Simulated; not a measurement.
Reactions of `BC([SiH3])[SiH2]F`.

Calculated with an electronic-structure code (gas phase, PBE0-D4/def2-TZVP geometries, no zero-point term in ΔE). CCSD(T)/CBS is the MP2 limit (def2-TZVPP, def2-QZVPP) plus CCSD(T) − MP2 in def2-TZVPP, frozen cores. This one scheme is used for every species. DFT in def2-TZVPP. B3LYP here is the variant with VWN-RPA as its local correlation; programs differ in this. For Br, Ge outer-core shells are correlated without core-valence functions, which leaves a few kJ/mol of doubt a bond. Scalar relativity is left out up to krypton. Each species was taken in one conformer, which may not be the lowest. Close contacts that the SMILES don't draw, and that count in the energies: H···Al 1.98 Å in `[CH3][AlH][SiH2]S[SiH3]`.

```tsv
reaction	PBE0-D4 (eV)	PBE-D4 (eV)	B3LYP-D4 (eV)	MP2/CBS(def2) (eV)	CCSD(T)/CBS(def2) (eV)
`BC([SiH3])[SiH2]F` + `OCO` → `OCO[SiH2]F` + `BC[SiH3]`	-0.78	-0.75	-0.92	-0.85	-0.85
`BC([SiH3])[SiH2]F` + H–F → `F[SiH2]C(F)[SiH3]` + BH₃	1.86	1.79	1.65	2.03	1.87
`BC([SiH3])[SiH2]F` + `C=CN[SiH2]Cl` → `C=CN([SiH3])[SiH2]Cl` + `BC[SiH2]F`	-0.13	-0.10	-0.22	-0.23	-0.21
`BC([SiH3])[SiH2]F` + `[GeH3][Br]` → `[BH2][GeH2][Br]` + `F[SiH2]C[SiH3]`	0.43	0.43	0.39	0.45	0.40
`BC([SiH3])[SiH2]F` + HCl → `BC([SiH3])[SiH2]Cl` + H–F	0.30	0.30	0.41	0.30	0.36
`BC([SiH3])[SiH2]F` + `BNC` → `BN(C)[SiH2]F` + `BC[SiH3]`	-0.25	-0.23	-0.34	-0.33	-0.32
`BC([SiH3])[SiH2]F` + H₂ → `F[SiH2]C[SiH3]` + BH₃	0.24	0.31	0.16	0.26	0.20
`BC([SiH3])[SiH2]F` + `[CH3][GeH2][CH3]` → `B[CH2][GeH2][CH3]` + `F[SiH2]C[SiH3]`	0.07	0.06	0.07	0.08	0.07
`BC([SiH3])[SiH2]F` + `OC(O)F` → `OC(F)O[SiH2]F` + `BC[SiH3]`	-0.82	-0.80	-0.96	-0.89	-0.89
`BC([SiH3])[SiH2]F` + `[CH3][AlH][SiH2]S` → `[CH3][AlH][SiH2]S[SiH3]` + `BC[SiH2]F`	-0.72	-0.73	-0.65	-0.70	-0.65
```

Largest T1 diagnostic: 0.012, for `BNC`.

Wall-clock times of runs on species here (2 to 14 atoms): CCSD(T)/def2-QZVPP single point (6 runs), 0.15 to 27 s each on 2 threads, plus one NVIDIA H100 GPU for 2 of the runs; PBE0-D4/def2-TZVP vibrational analysis (14 runs), 0.15 s to 4.2 min each on 2 to 4 threads. They ran on various AMD EPYC and Arm Neoverse processors (where recorded). Some hosts and some GPUs were shared, so the times are rough. The program was a development build.
